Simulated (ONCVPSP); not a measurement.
# Cutoff test, astatine (At), ONCV

At (Z = 85), optimised norm-conserving Vanderbilt (ONCV), made with ONCVPSP 4.0.1 (BLYP, fully relativistic). Core [Kr] 4d10 4f14, reference 5s2 5p6 5d10 6s2 6p5. Waves: 5s+6s: rc 1.45 bohr, ncon 5, nbas 9, qcut 6.6 1/bohr, 2 projectors; 5p+6p: rc 1.25 bohr, ncon 4, nbas 9, qcut 10.6 1/bohr, 2 projectors; 5d: rc 1.55 bohr, ncon 4, nbas 8, qcut 12.2 1/bohr, 3 projectors, debl 2.3 Ha. Local part: polynomial inside 0.80 bohr (lpopt 5, dvloc0 4 Ha). Core correction: none.

Open shells are filled in proportion to 2j + 1.

Question: For each optimised wave give the share of its norm inside rc, the residual kinetic energy above qcut (Ha) and the cutoffs (Ha) for errors of 10, 1, 0.1 and 0.01 mHa per electron.

Answer:

| wave | norm inside rc | residual KE | 10 mHa | 1 mHa | 0.1 mHa | 0.01 mHa |
| --- | --- | --- | --- | --- | --- | --- |
| 5s | 0.987 | 2.2e-03 | 14.7 | 48.6 | 105.0 | 118.5 |
| 6s | 0.203 | 4.2e-03 | 17.7 | 44.2 | 123.8 | 143.2 |
| 5p j=3/2 | 0.865 | 1.0e-05 | 34.0 | 43.3 | 50.0 | 58.1 |
| 6p j=3/2 | 0.042 | 5.0e-06 | 22.2 | 38.6 | 47.4 | 54.1 |
| 5p j=1/2 | 0.925 | 8.6e-06 | 26.4 | 41.3 | 48.9 | 56.1 |
| 6p j=1/2 | 0.059 | 1.0e-05 | 17.1 | 38.5 | 48.4 | 57.0 |
| 5d j=5/2 | 0.848 | 1.8e-08 | 24.9 | 31.8 | 37.9 | 43.2 |
| d projector 2 j=5/2 | 0.116 | 4.7e-09 | 22.5 | 29.0 | 34.2 | 38.9 |
| d projector 3 j=5/2 | 0.112 | 6.7e-09 | 24.0 | 29.8 | 34.5 | 48.8 |
| 5d j=3/2 | 0.870 | 1.7e-08 | 27.0 | 34.4 | 41.5 | 47.5 |
| d projector 2 j=3/2 | 0.115 | 4.5e-09 | 24.0 | 31.1 | 37.2 | 42.3 |
| d projector 3 j=3/2 | 0.120 | 7.0e-09 | 25.4 | 31.9 | 37.3 | 42.4 |

The occupied waves need 49 Ha and 124 Ha for 1 and 0.1 mHa. Note: ghosts flagged at negative energy: s at -32.6 eV; GHOST(+) flagged for p3/2 at 315.6 eV, p1/2 at 405.3 eV. A true bound ghost makes a file unfit for plane-wave use.

Timing: the ONCVPSP run behind this took 11 s of wall time on one thread (processor not recorded).
